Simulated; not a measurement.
`[AlH2][CH]1O[SiH2]1` and `[TeH]C1O[SiH2]1` differ in one atom or group.

PBE0-D4/def2-TZVP geometries, multiplicity 1.

Elements past krypton have def2 core potentials.

| property | `[AlH2][CH]1O[SiH2]1` |
| --- | --- |
| size of the dipole moment (PBE/def2-TZVPP) / D | 1.57 |
| LUMO energy (B3LYP/def2-TZVPP) / eV | -1.62 |
| HOMO–LUMO gap (PBE0/def2-TZVPP) / eV | 5.86 |
| HOMO energy (ωB97M-V/def2-TZVPP) / eV | -9.47 |
| LUMO energy (ωB97M-V/def2-TZVPP) / eV | 0.19 |
| HOMO energy (PBE0/def2-TZVPP) / eV | -7.27 |

(1) What does the change do to each property? (Estimate.)

Results:

(1) Computed: 
```tsv
property	`[TeH]C1O[SiH2]1`	shift
size of the dipole moment (PBE/def2-TZVPP) / D	1.90	0.33
LUMO energy (B3LYP/def2-TZVPP) / eV	-1.41	0.21
HOMO–LUMO gap (PBE0/def2-TZVPP) / eV	5.07	-0.79
HOMO energy (ωB97M-V/def2-TZVPP) / eV	-8.37	1.10
LUMO energy (ωB97M-V/def2-TZVPP) / eV	0.57	0.38
HOMO energy (PBE0/def2-TZVPP) / eV	-6.27	1.00
```

With PBE0 the HOMO rises by 1.00 eV and the LUMO rises by 0.21 eV, so the gap narrows by about 0.79 eV. PBE moves the HOMO by 0.75 eV and ωB97M-V by 1.10 eV. Dipoles are sizes alone; their direction can turn.

B3LYP here is the variant with VWN-RPA as its local correlation; programs differ in this.

Spin–orbit coupling is left out; it splits and shifts lone-pair levels of the heavy atoms by tenths of an eV.

Positive LUMOs are unbound, so they and the gaps depend on the basis.

Wall-clock times of runs on species here (8 to 9 atoms): PBE0-D4/def2-TZVPP single point (2 runs), 2.5 to 3.8 s each on 2 to 4 threads; wB97M-V/def2-TZVPP single point (2 runs), 10 to 15 s each on 2 to 4 threads; PBE0-D4/def2-TZVP relaxation (2 runs), 36 to 43 s each on 2 to 4 threads; PBE0-D4/def2-TZVP vibrational analysis, 2.5 min on 2 threads. The processor was Arm Neoverse V1. The hosts were shared with other jobs. The program was a development build.
